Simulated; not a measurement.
Species: P III. Configuration: [Ne] 3s2 3p1. All-electron calculation, scalar-relativistic Kohn-Sham, PBEsol, spin-unpolarised, spherical densities, finite nucleus; Fermi nuclear charge, rms radius 3.1889 fm. Program: a radial shooting solver on a logarithmic mesh with Libxc functionals.

Radial electron density D(r) = 4 pi r^2 rho(r):

r (bohr)  D(r) (e/bohr)
0.006441         0.9690
0.00738           1.235
0.008388          1.545
0.009609          1.952
0.01092           2.420
0.01251           3.024
0.01422           3.706
0.01629           4.564
0.01852           5.508
0.02122           6.659
0.02411           7.877
0.02763           9.297
0.0314            10.72
0.03597           12.26
0.04088           13.68
0.04684           15.04
0.05324           16.09
0.06051           16.80
0.06932           17.10
0.07879           16.88
0.09026           16.14
0.1026            15.04
0.1175            13.64
0.1336            12.34
0.153             11.28
0.1739            10.82
0.1993            11.07
0.2265            11.95
0.2595            13.34
0.2949            14.70
0.3379            15.73
0.384             15.92
0.44              15.07
0.5001            13.33
0.5729            10.77
0.6512            8.131
0.746             5.592
0.8479            3.785
0.9637            2.672
1.104             2.154
1.255             2.061
1.438             2.084
1.634             2.013
1.872             1.750
2.128             1.358
2.438            0.8999
2.77             0.5295
3.174            0.2572
3.607            0.1115
4.133           0.03822
4.697           0.01150
5.382          0.002554
6.116         0.0004877

D(r) has 3 maxima, at r = 0.0699, 0.369, 1.44 bohr, and minima at 0.178, 1.24 bohr, inside which lie 2.19, 10.48 electrons.

Cost: the calculation behind this took 0.09 s of wall time on one thread (processor not recorded).
